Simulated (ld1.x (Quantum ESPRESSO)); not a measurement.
## Mn PAW: all-electron and pseudo phase curves

| Item | Value |
| --- | --- |
| Element | Mn (Z = 25) |
| Generator | ld1.x (Quantum ESPRESSO) 7.5 |
| Type | PAW |
| Functional | PBE |
| Relativity | fully relativistic |
| Frozen core | [Ne] |
| Valence charge | 15 |
| Reference configuration | 3s2 3p6 3d5 4s1.75 4p0 (charge +0.25) |
| Partial waves | 3s (bound): rcut 1.15, rcutus 1.30 bohr; 4s (bound): rcut 1.15, rcutus 1.30 bohr; 3p (bound): rcut 1.25, rcutus 1.35 bohr; 4p (bound, empty): rcut 1.25, rcutus 1.35 bohr; 3d (bound): rcut 1.20, rcutus 1.55 bohr; 3d channel at 2.35 Ry: rcut 1.20, rcutus 1.55 bohr |
| Local potential | all-electron potential smoothed inside 1.05 bohr (lloc = -1) |
| Core correction | Bessel-smoothed model core inside 0.65 bohr |
| Augmentation charge | BESSEL, radius 1.15 bohr |

Open shells are filled in proportion to 2j + 1 (rel_dist='average').

The phase is arctan(r·u′/u) with u = r·R(r), unwrapped; energies in Ry, scanned from -8 to 5 Ry. A pole is an energy at which the radial function vanishes at the test radius. The pseudo phase is shifted by a multiple of π to meet the all-electron one at the reference energy, and phase errors are pseudo minus all-electron; the curves can meet again beyond the range given. Levels narrower than the energy grid can be missing from the lists of poles.

Problem. For each channel, where are the poles, and over which energies does the pseudopotential scatter like the atom?

Solution.

```
channel  radius (bohr)  reference energy (Ry)  poles, all-electron  poles, pseudo  unbroken range about the reference energy with phases within 0.05 rad  phase error 1 Ry above the reference energy (rad)
      s           1.69                  -0.49                -6.09          -6.09                                                        the whole range                                             +0.000
   p1/2           1.69                  -0.20                -3.70          -3.70                                                        the whole range                                             -0.000
   p3/2           1.69                  -0.20                -3.59          -3.59                                                        the whole range                                             -0.000
   d3/2           1.69                  -0.64                 0.30           0.30                                                              below 4.2                                             -0.001
   d5/2           1.69                  -0.63                 0.32           0.32                                                              below 4.2                                             -0.001
```

The ghost test of this file was not conclusive.

Phases in the p1/2 channel:

| E (Ry) | all-electron | pseudo |
| --- | --- | --- |
| -8.00 | 1.317 | 1.317 |
| -7.52 | 1.302 | 1.301 |
| -7.04 | 1.282 | 1.281 |
| -6.56 | 1.254 | 1.254 |
| -6.08 | 1.213 | 1.212 |
| -5.60 | 1.139 | 1.139 |
| -5.12 | 0.962 | 0.961 |
| -4.64 | 0.097 | 0.096 |
| -4.16 | -1.307 | -1.307 |
| -3.68 | -1.577 | -1.578 |
| -3.20 | -1.676 | -1.676 |
| -2.72 | -1.732 | -1.732 |
| -2.24 | -1.774 | -1.774 |
| -1.76 | -1.810 | -1.810 |
| -1.28 | -1.845 | -1.845 |
| -0.80 | -1.882 | -1.882 |
| -0.32 | -1.924 | -1.924 |
| 0.16 | -1.974 | -1.974 |
| 0.64 | -2.037 | -2.037 |
| 1.12 | -2.120 | -2.120 |
| 1.60 | -2.237 | -2.238 |
| 2.08 | -2.409 | -2.413 |
| 2.56 | -2.671 | -2.679 |
| 3.04 | -3.049 | -3.064 |
| 3.52 | -3.481 | -3.501 |
| 4.00 | -3.840 | -3.859 |
| 4.48 | -4.083 | -4.099 |
| 4.96 | -4.243 | -4.256 |

The calculation behind this needed 4.2 s (wall time) on one thread (processor not recorded).
